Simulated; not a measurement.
Reactions of C2H8SeSi (`C[Se]C[SiH3]`).

Program: an electronic-structure code. Geometries: PBE0-D4/def2-TZVP. ΔE: electronic, gas phase. CCSD(T)/CBS adds triple-zeta CCSD(T) − MP2 to the extrapolated MP2 energy (def2 sets, frozen cores). This one scheme is used for every species. DFT in def2-TZVPP. Triplets are unrestricted, without spin–orbit coupling. For Ge, Se outer-core shells are correlated without core-valence functions, which leaves a few kJ/mol of doubt a bond. Scalar relativity is left out up to krypton. One conformer a species, not always the lowest.

```
                                                                       reaction  HF/CBS(def2) (kcal/mol)  ωB97X-V (kcal/mol)  PBE0-D4 (kcal/mol)  ωB97M-V (kcal/mol)
                                        `C[Se]C[SiH3]` + NH₃ → `C[Se]CN` + SiH₄                     13.6                14.0                14.1                14.9
                              `C[Se]C[SiH3]` + SiH₄ → `[SiH3]C[Se][SiH3]` + CH₄                    -23.6               -24.4               -26.2               -25.1
                                           `C[Se]C[SiH3]` → `C[Se]C` + `[SiH2]`                     50.1                57.6                58.0                54.3
`C[Se]C[SiH3]` + `OC1([SiH3])[SiH2]S1` → `[SiH3]C[Se][SiH3]` + `CC1(O)[SiH2]S1`                    -18.4               -17.7               -18.8               -17.6
                            `C[Se]C[SiH3]` → `[CH2]` (triplet) + `[SiH3]C[SeH]`                     68.4               106.2               103.1               104.2
                                        `C[Se]C[SiH3]` + H₂O → `C[Se]CO` + SiH₄                     15.2                16.1                17.1                17.2
        `C[Se]C[SiH3]` + `[PH2][GeH2][SH]` → `C[Se]P` + `[SiH3][CH2][GeH2][SH]`                     -8.0                -7.6                -7.5                -8.0
                     `C[Se]C[SiH3]` + `[F][AlH2]` → `C[Se][AlH][F]` + `C[SiH3]`                    -40.0               -38.3               -39.9               -38.9
                                              `C[Se]C[SiH3]` → `C[SiH](C)[SeH]`                    -38.1               -38.2               -39.8               -39.4
    `C[Se]C[SiH3]` + `F[CH]1[NH][AlH]1` → `[SiH3]C[SeH]` + `C[C]1(F)[NH][AlH]1`                     -4.6                -5.1                -5.1                -5.3
```

(1) Give the CCSD(T)/CBS values in the same order. (Estimate.)

Largest T1 diagnostic: 0.015, for `F[CH]1[NH][AlH]1`.

## Answers

(1) The calculation gave: 15.9, -25.6, 55.8, -17.9, 104.1, 19.4, -8.1, -38.9, -38.8, -4.9 kcal/mol.

Wall times of runs on species here (3 to 12 atoms): PBE0-D4/def2-TZVPP single point (23 runs), 0.2 to 7.5 s each; B97M-V/def2-TZVPP single point (17 runs), 0.55 to 15 s each; wB97X-V/def2-TZVPP single point (23 runs), 0.5 to 18 s each; PBE0-D4/def2-TZVP relaxation (23 runs), 0.8 to 75 s each; CCSD(T)/def2-TZVPP single point (23 runs), 0.3 s to 5.2 min each; PBE0-D4/def2-TZVP vibrational analysis (17 runs), 0.8 s to 3.2 min each. They ran on 2 to 4 threads of various AMD EPYC, Arm Neoverse and Intel Xeon processors (where recorded). Some hosts were shared, and the program was a development build.
